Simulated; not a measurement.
Z-matrix (Å, degrees):
```
B
H 1 1.1845
H 1 1.1845 2 122.08
C 1 1.5213 2 118.96 3 179.98
N 4 1.1546 3 153.68 1 -179.94
```
Charge +1, spin multiplicity 2.

All values below come from frozen-core CCSD(T)/cc-pVTZ // B3LYP-D3(BJ)/def2-TZVP. The geometry is that of the parent before the electron was removed.

| Item | Result |
|---|---|
| HF energy | -117.76978 Ha |
| MP2 correlation energy | -0.35876 Ha |

### Question
Estimate the CCSD correlation energy, the (T) correction, the total energy and the T1 diagnostic.

### Answer

```json
{
  "CCSD correlation energy": "-0.39822 Ha",
  "(T) correction": "-0.01809 Ha",
  "CCSD(T) total energy": "-118.18610 Ha",
  "T1 diagnostic": "0.050"
}
```
